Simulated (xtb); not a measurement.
H3B3Cl3N3 (SMILES ClB1NB(Cl)NB(Cl)N1), singlet, geometry from GFN2-xTB, atoms displaced at random by about 0.06 Å a coordinate; GFN2-xTB in xtb.

A correct input:

The xtb input:
```
$ xtb mol.xyz --gfn 2 --chrg 0 --uhf 0 --opt --json

# file mol.xyz
12

Cl    -1.64538645    -2.59160665    -0.81788492
B     -0.83611453    -1.18003445    -0.32267697
N     -1.38156906     0.10674005    -0.09914706
B     -0.60835454     1.25052634     0.22498759
Cl    -1.54572958     2.70237305     0.46539852
N      0.79325566     1.19512553     0.31942479
B      1.45588995    -0.16717348     0.06061227
Cl     3.19474548    -0.20106218     0.34238855
N      0.55826893    -1.21562890    -0.17932525
H     -2.43358101     0.06430295    -0.34245415
H      1.19192340     1.97349037     0.66001355
H      1.10192341    -2.08716384    -0.35476167
```

It converges to -27.95995 Eh.

Edit:
```diff
-$ xtb mol.xyz --gfn 2 --chrg 0 --uhf 0 --opt --json
+$ xtb mol.xyz --gfn 2 --chrg 0 --uhf 0 --opt --gnf2 --json
```

Predict the outcome of the edited job.

An option is misspelt. The program ignores the option; the run is otherwise unchanged.

Edit:
```diff
-$ xtb mol.xyz --gfn 2 --chrg 0 --uhf 0 --opt --json
+$ xtb mol.xyz --gfn 2 --chrg 0 --uhf 0 --opt --alpb css2 --json
```

Predict the outcome of the edited job.

The solvent name is misspelt. The program stops before any SCF cycle: `-1- solv_model_loadInternalParam: solvent: 'css2' is not parametrized`.

Edit:
```diff
-$ xtb mol.xyz --gfn 2 --chrg 0 --uhf 0 --opt --json
+$ xtb mol.xyz --gfn 3 --chrg 0 --uhf 0 --opt --json
```

What happens when this is run?

--gfn 3 names no method. The program accepts it and gives the same energy as the correct input, -27.95995 Eh, so here the slip does no harm.
